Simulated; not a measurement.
**Question.** Name a neutral molecule of B, C, Si, Sn and H with size of the dipole moment (PBE/def2-TZVPP) between 0.65 and 0.95 D and HOMO–LUMO gap (B3LYP/def2-TZVPP) between 4.35 and 4.65 eV (PBE0-D4/def2-TZVP geometry).

**Answer.** `[BH2][SnH]([CH3])[SiH3]` (0.73 D, 4.52 eV). Other molecules can fit too; these were computed, each in one conformer that needn't be the lowest.

B3LYP here is the variant with VWN-RPA as its local correlation; programs differ in this.

Wall-clock time of a run on this molecule: PBE0-D4/def2-TZVP relaxation, 21 s. It ran on 4 threads of Intel Xeon Platinum 8559C. Shared host; development build.
